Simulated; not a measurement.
A set of 12 reactions (silylene extrusion), with CCSD(T)/CBS values in kJ/mol:

```csv
reaction,ΔE
`C/C=C/[SiH2]C` → `C=CC` + `C[SiH]`,238.5
`C=C=C(F)[SiH2]F` → `C=C=CF` + `F[SiH]`,211.4
`CC(O)[SiH2]O` → `CC(O)O` + `[SiH2]`,341.0
`C[SiH2][GeH2][Cl]` → `[Cl][GeH3]` + `C[SiH]`,256.2
`CN([SiH3])[SiH2]F` → `CN[SiH3]` + `F[SiH]`,285.7
`N[SiH2]CBO` → `CBO` + `N[SiH]`,164.2
`C[SiH2]C[SiH3]` → `CC[SiH3]` + `[SiH2]`,293.0
`N[Si](O)(O)S` → `O[Si]O` + `NS`,379.5
`C[SiH2][SiH2]CF` → `FC[SiH3]` + `C[SiH]`,234.8
`N[Si](O)(O)S` → `OO` + `N[Si]S`,690.4
`OC(F)([SiH3])Cl` → `OC(F)Cl` + `[SiH2]`,212.3
`C[SiH](O)S[SiH3]` → `C[Si]O` + `[SiH3]S`,265.0
```

Program: an electronic-structure code. Geometries: PBE0-D4/def2-TZVP. ΔE: electronic, gas phase. CBS: MP2 limit from def2 TZ/QZ plus the TZ coupled-cluster correction, frozen cores. This one scheme is used for every species. DFT in def2-TZVPP. B3LYP here is the variant with VWN-RPA as its local correlation; programs differ in this. For Ge outer-core shells are correlated without core-valence functions, which leaves a few kJ/mol of doubt a bond. Scalar relativity is left out up to krypton. One conformer a species, not always the lowest.

Give the mean, mean absolute and largest difference (level minus CCSD(T)/CBS, kJ/mol) for: r2SCAN-D4, PBE0-D4, B3LYP-D4, B2PLYP, PBE, PBE0, B3LYP, MP2/def2-TZVPP, SCS-MP2/def2-TZVPP, CCSD(T)/def2-TZVPP, MP2/def2-QZVPP, SCS-MP2/def2-QZVPP, HF/CBS(def2), MP2/CBS(def2). (Best estimate.)

The program gave:
```
             level   mean  mean absolute  largest
         r2SCAN-D4   15.4           15.9     21.9
           PBE0-D4    6.2            9.2     19.0
          B3LYP-D4   -9.2            9.2    -27.8
            B2PLYP  -10.1           10.1    -15.9
               PBE  -17.9           18.1    -66.5
              PBE0   -2.9            6.4    -26.6
             B3LYP  -25.8           25.8    -43.4
    MP2/def2-TZVPP   13.8           13.8     24.8
SCS-MP2/def2-TZVPP    0.2            2.4      5.1
CCSD(T)/def2-TZVPP   -7.4            7.4    -11.6
    MP2/def2-QZVPP   18.2           18.2     32.6
SCS-MP2/def2-QZVPP    4.9            5.2     13.7
      HF/CBS(def2)  -15.8           19.8    -28.2
     MP2/CBS(def2)   21.2           21.2     36.3
```

The largest T1 diagnostic in the set is 0.015, for `N[SiH]` (customary mark 0.02).

CCSD(T)/CBS is a level of theory with its own doubt, and the functionals carry their triple-zeta basis error, so these figures describe this set and don't rank the functionals.

Wall-clock times of runs on species here (3 to 15 atoms): PBE0-D4/def2-TZVPP single point (30 runs), 0.25 to 5.5 s each on 2 to 4 threads; B3LYP-D4/def2-TZVPP single point (30 runs), 0.3 to 8 s each on 2 to 4 threads; CCSD(T)/def2-QZVPP single point (9 runs), 2.1 s to 3.9 min each on 2 to 4 threads, plus one NVIDIA H100 GPU for 2 of the runs; PBE0-D4/def2-TZVP relaxation (30 runs), 1.3 to 58 s each on 2 to 4 threads; CCSD(T)/def2-TZVPP single point (30 runs), 0.35 s to 15 min each on 2 to 4 threads; PBE0-D4/def2-TZVP vibrational analysis (29 runs), 0.9 s to 5 min each on 2 to 4 threads. They ran on various AMD EPYC, Arm Neoverse and Intel Xeon processors (where recorded). Some hosts and some GPUs were shared with other jobs. The program was a development build.
